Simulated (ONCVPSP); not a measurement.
indium (In): excitation energies, all-electron against ONCV

ONCVPSP 4.0.1 input, shortened (lines: element, Z, core and valence counts, functional; n l f; lmax; l rc ep ncon nbas qcut; lloc lpopt rc5 dvloc0; l nproj debl; icmod fcfact rcfact), PBE, scalar-relativistic:

```
  In 49.00    8    3        4      upf
    1    0    2.00
    2    0    2.00
    2    1    6.00
    3    0    2.00
    3    1    6.00
    3    2   10.00
    4    0    2.00
    4    1    6.00
    4    2   10.00
    5    0    2.00
    5    1    1.00
    2
    0    2.10    0.00    5    8    2.70
    1    2.25    0.00    3    6    4.20
    2    1.20    0.00    4    8    6.70
    4    5    1.15    1.00
    0    3    0.40
    1    2    2.90
    2    3    2.20
    0    0.00    0.00
```

Energies are relative to the spin-unpolarised reference configuration 4d10 5s2 5p1; without spin polarisation the order of configurations can differ from experiment. Not all tests gave a result: 1 of 4 tests not solved or not reliable.

| valence configuration | charge | ΔE all-electron (eV) | error AE − PS (meV) |
| --- | --- | --- | --- |
| 4d10 5s2 5p0 | +1 | 5.363 | -0.9 |
| 4d10 5s1 5p0 | +2 | 24.599 | +8.8 |
| 4d9 5s2 5p2 | 0 | 18.306 | -157 |

Levels in the configuration 4d10 5s1 5p0:

| level | all-electron (eV) | pseudo (eV) |
| --- | --- | --- |
| 4d | -36.530 | -36.425 |
| 5s | -23.672 | -23.642 |

Note: ghosts flagged at negative energy: s at -122.4 eV, s at -63.1 eV, d at -1367.4 eV; GHOST(+) flagged for p at 24.3 eV, s at 302.6 eV. A true bound ghost makes a file unfit for plane-wave use.

Run time: the ONCVPSP run behind this took 7.1 s of wall time on one thread (processor not recorded).
